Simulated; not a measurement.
Input (CAM-B3LYP/def2-TZVPD):

Input:
```yaml
crystal:
  periodic: [false, false, false]
  atoms:
    - {symbol: C, position_ang: [2.49855111, -0.12665571, 0.02270196]}
    - {symbol: C, position_ang: [1.09907572, -0.61661306, -0.18179739]}
    - {symbol: C, position_ang: [-0.02930026, 0.09412006, -0.21202849]}
    - {symbol: C, position_ang: [-0.11505672, 1.58420282, -0.04351778]}
    - {symbol: C, position_ang: [-1.36187686, -0.59296469, -0.41934501]}
    - {symbol: C, position_ang: [-2.25086440, -0.54685512, 0.77485100]}
    - {symbol: H, position_ang: [2.95123112, -0.60243532, 0.89790403]}
    - {symbol: H, position_ang: [3.12882261, -0.38650374, -0.83320204]}
    - {symbol: H, position_ang: [2.55740708, 0.95117868, 0.16305033]}
    - {symbol: H, position_ang: [1.00987147, -1.69119266, -0.32256351]}
    - {symbol: H, position_ang: [-0.54652198, 2.04330539, -0.93881761]}
    - {symbol: H, position_ang: [0.84956343, 2.05075980, 0.14161827]}
    - {symbol: H, position_ang: [-0.78144689, 1.83669425, 0.78571866]}
    - {symbol: H, position_ang: [-1.87958988, -0.14127663, -1.27444090]}
    - {symbol: H, position_ang: [-1.17559302, -1.63911734, -0.70621401]}
    - {symbol: H, position_ang: [-1.82964842, -0.62678506, 1.76827668]}
    - {symbol: H, position_ang: [-3.32726711, -0.56603313, 0.67348442]}
basis:
  gaussian:
    orbitals: def2-TZVPD
hamiltonian:
  xc: {name: CAM-B3LYP}
magnetization: {spin_polarized: true, initial_magnetization: 1}
output: {forces: true}
```

End of the output:

```
0.48 GiB of the device are held for the grids
2.34 GiB of device memory are held for the factors and their scratch space
mean field: 2.90 GiB planned
mean field evaluation 1: about -6388.6440 eV, gradient 4.5e1 eV
mean field evaluation 2: about -6390.8547 eV, gradient 3.8e1 eV
mean field evaluation 4: about -6398.0427 eV, gradient 2.2e0 eV
mean field evaluation 8: about -6398.0648 eV, gradient 6.6e-2 eV
mean field evaluation 16: about -6398.0148 eV, gradient 1.2e-3 eV
mean field -6398.01483171 eV, -235.1227083350 hartree, gradient 3.2e-5 eV, S^2 0.754332; 0 other end points of the search recorded, 0 dependent functions left out
the calculation of the forces begins
reference -6398.01500183 eV, -235.1227145868 hartree; 24, 23 occupied and 297, 298 virtual orbitals, 1605 factors
Total energy: -6398.01500183 eV, -235.1227145868 hartree
Atom 0 at     2.498551    -0.126656     0.022702 Å, force    -0.010896    -0.013805    -0.004987 eV/Å
Atom 1 at     1.099076    -0.616613    -0.181797 Å, force    -0.193548     0.163229    -0.003927 eV/Å
Atom 2 at    -0.029300     0.094120    -0.212028 Å, force     0.163343    -0.125637     0.013072 eV/Å
Atom 3 at    -0.115057     1.584203    -0.043518 Å, force    -0.011291    -0.041857    -0.011889 eV/Å
Atom 4 at    -1.361877    -0.592965    -0.419345 Å, force     0.033348     0.013727     0.018143 eV/Å
Atom 5 at    -2.250864    -0.546855     0.774851 Å, force     0.040188    -0.010618    -0.055333 eV/Å
Atom 6 at     2.951231    -0.602435     0.897904 Å, force    -0.027814     0.020630    -0.037591 eV/Å
Atom 7 at     3.128823    -0.386504    -0.833202 Å, force    -0.035228     0.011620     0.034949 eV/Å
Atom 8 at     2.557407     0.951179     0.163050 Å, force     0.001853    -0.036824    -0.004441 eV/Å
Atom 9 at     1.009871    -1.691193    -0.322564 Å, force    -0.004783     0.025853     0.001614 eV/Å
Atom 10 at    -0.546522     2.043305    -0.938818 Å, force     0.021184    -0.022994     0.030803 eV/Å
Atom 11 at     0.849563     2.050760     0.141618 Å, force    -0.029632    -0.011143    -0.004492 eV/Å
Atom 12 at    -0.781447     1.836694     0.785719 Å, force     0.030275    -0.010737    -0.026937 eV/Å
Atom 13 at    -1.879590    -0.141277    -1.274441 Å, force     0.026465    -0.013833     0.039562 eV/Å
Atom 14 at    -1.175593    -1.639117    -0.706214 Å, force    -0.015592     0.054087     0.027113 eV/Å
Atom 15 at    -1.829648    -0.626785     1.768277 Å, force    -0.007345     0.001911    -0.011828 eV/Å
Atom 16 at    -3.327267    -0.566033     0.673484 Å, force     0.019471    -0.003609    -0.003833 eV/Å
Dipole moment:     0.028210     0.020304    -0.034783 e Å
```
